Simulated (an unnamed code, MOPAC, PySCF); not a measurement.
adamantane-like cage (HSn)3(trifluoromethylSn)O6, neutral singlet in the gas phase. In the def2 sets core potentials replace the inner electrons of Sn.

Cartesian coordinates (Å):
```xyz
17

Sn     0.6955     0.6958     0.6951
Sn     0.7143    -1.7085    -1.7215
Sn    -1.7226     0.7142    -1.7078
Sn    -1.7079    -1.7218     0.7159
O      1.7392    -0.4956    -0.5084
O     -0.5084     1.7393    -0.4961
O     -0.4953    -0.5075     1.7398
O     -2.7255    -0.5024    -0.4884
O     -0.4896    -2.7253    -0.5011
O     -0.5031    -0.4903    -2.7248
H      1.6928    -2.6842    -2.7084
H     -2.7099     1.6926    -2.6833
H     -2.6831    -2.7084     1.6953
C      1.9712     1.9709     1.9690
F      2.7430     2.7665     1.2191
F      2.7673     1.2216     2.7409
F      1.2221     2.7431     2.7648
```
Charge 0, spin multiplicity 1.

All levels are single points at this geometry (B3LYP-D3(BJ)/def2-SVP); Pople sets use spherical d functions. Orbital energies aren't observables, and empty levels follow the basis.

| level | HOMO (eV) | LUMO (eV) | gap (eV) | dipole (D) | vertical IE, Delta-SCF (eV) |
|---|---|---|---|---|---|
| B3LYP-D3(BJ)/def2-SVP in the unnamed code | -8.06 | -2.46 | 5.60 | 2.04 | – |
| CAM-B3LYP-D3(BJ)/def2-SVP in the unnamed code | -9.81 | -1.20 | 8.61 | 2.21 | – |
| PBE-D3(BJ)/def2-SVP in the unnamed code | -6.64 | -2.98 | 3.66 | 1.60 | – |
| B3LYP/6-31G* (LANL2DZ on Sn) in PySCF | -8.00 | -2.23 | 5.77 | 1.75 | – |
| PBE/6-31G* (LANL2DZ on Sn) in PySCF | -6.60 | -2.85 | 3.75 | 1.29 | – |
| HF/6-31G* (LANL2DZ on Sn) in PySCF | -12.40 | 1.45 | 13.86 | 2.55 | 11.41 |
| AM1 in MOPAC | -9.34 | -0.27 | 9.07 | 4.49 | – |
| PM3 in MOPAC | -11.39 | -2.46 | 8.93 | 3.76 | – |
| PM6 in MOPAC | -11.29 | -1.54 | 9.75 | 4.08 | – |
| PM7 in MOPAC | -10.22 | 0.44 | 10.66 | 4.42 | – |

The unnamed code is a quantum-chemistry and plane-wave program.
